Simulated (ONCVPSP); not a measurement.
# Pseudopotential generation for calcium: ONCV, PW91, scalar-relativistic.

Ca, optimised norm-conserving Vanderbilt (ONCV), made with ONCVPSP 4.0.1 (PW91, scalar-relativistic). Core [Ne], reference 3s2 3p6 4s2. Waves: 3s+4s: rc 2.10 bohr, ncon 4, nbas 9, qcut 4.5 1/bohr, 2 projectors; 3p: rc 1.85 bohr, ncon 4, nbas 9, qcut 7.7 1/bohr, 2 projectors, debl 0.6 Ha; d scattering state at 0.43 Ha: rc 1.85 bohr, ncon 4, nbas 7, qcut 5.1 1/bohr, local. Local part: the d channel. Core correction: Teter function, fcfact 3.5, rcfact 1.75.

In the p channel the program set the typed energies aside and used -1.031, 0.250 Ha. In the d channel the program set the typed energies aside and used -0.074 Ha.

(1) Estimate the cutoffs (Ha) at which the residual kinetic energy of the hardest occupied pseudo-wave falls to 1 and 0.1 mHa per electron.

(2) Does the potential have ghost states?

(3) Which valence shell sets the plane-wave cutoff?

(4) Tests: 3s2 3p6 4s1; 3s2 3p6 4s0; 3s2 3p6 4s1.5; 3s2 3p6 4s0 4p1. Which has the largest error in its energy relative to the reference configuration, and how large is it?

Results:

(1) 15 Ha and 19 Ha. The cutoffs count occupied waves only; projector 1 of the d channel, the hardest unoccupied one, needs 45 Ha at the loose tolerance.

(2) Ghosts flagged at negative energy: s at -761.7 eV; no localised positive-energy state flagged. A true bound ghost makes a file unfit for plane-wave use.

(3) 3p: 15 Ha for 1 mHa per electron, against 6 Ha for 3s.

(4) 3s2 3p6 4s0, with -3.9 meV (all-electron minus pseudo) on +18.20 eV.

The ONCVPSP run behind this took 3.1 s of wall time on one thread (processor not recorded).
